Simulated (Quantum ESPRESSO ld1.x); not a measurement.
The numbers below are computed, except where a source is named.
Fr+, 86 electrons, occupied as [Hg] 6p5.5 6d0.5 (fractional occupations, a model configuration). Code: ld1.x of Quantum ESPRESSO 7.5. Model: non-relativistic Kohn-Sham, LDA (Slater exchange, Perdew-Zunger correlation), spin-polarised, spherical densities, point nucleus; open shells are filled with parallel spins first; relativity is left out, which matters for an element this heavy.

Unscreened Slater integrals over Kohn-Sham orbitals (hartree). They are taken over the spin-up orbitals.

| integral | value |
|---|---|
| F0(6d,6d) | 0.24834 |
| F2(6d,6d) | 0.12996 |
| F4(6d,6d) | 0.085559 |
| F0(6d,6p) | 0.29524 |
| F2(6d,6p) | 0.13480 |
| G1(6d,6p) | 0.14572 |
| G3(6d,6p) | 0.090371 |
| F0(6d,6s) | 0.30403 |
| G2(6d,6s) | 0.086321 |
| F0(6d,5d) | 0.32372 |
| F2(6d,5d) | 0.058982 |
| F4(6d,5d) | 0.023263 |
| G0(6d,5d) | 0.010147 |
| G2(6d,5d) | 0.013042 |
| G4(6d,5d) | 0.010992 |
| F0(6p,6p) | 0.39707 |
| F2(6p,6p) | 0.21637 |
| F0(6p,6s) | 0.42354 |
| G1(6p,6s) | 0.28651 |
| F0(6p,5d) | 0.49054 |
| F2(6p,5d) | 0.15052 |
| G1(6p,5d) | 0.042537 |
| G3(6p,5d) | 0.040825 |
| F0(6s,6s) | 0.45781 |
| F0(6s,5d) | 0.55289 |
| G2(6s,5d) | 0.067194 |
| F0(5d,5d) | 0.88058 |
| F2(5d,5d) | 0.46655 |
| F4(5d,5d) | 0.31614 |

Derived for the open shells (J is the average intra-shell exchange parameter used in DFT+U). 6p: J = F2/5 = 0.04327 hartree. 6d: Racah B = F2/49 - 5 F4/441 = 0.001682 hartree, C = 35 F4/441 = 0.006790 hartree, C/B = 4.04, F4/F2 = 0.658, J = (F2 + F4)/14 = 0.01539 hartree.

Timing: the calculation behind this needed 0.76 s on one thread (processor not recorded).
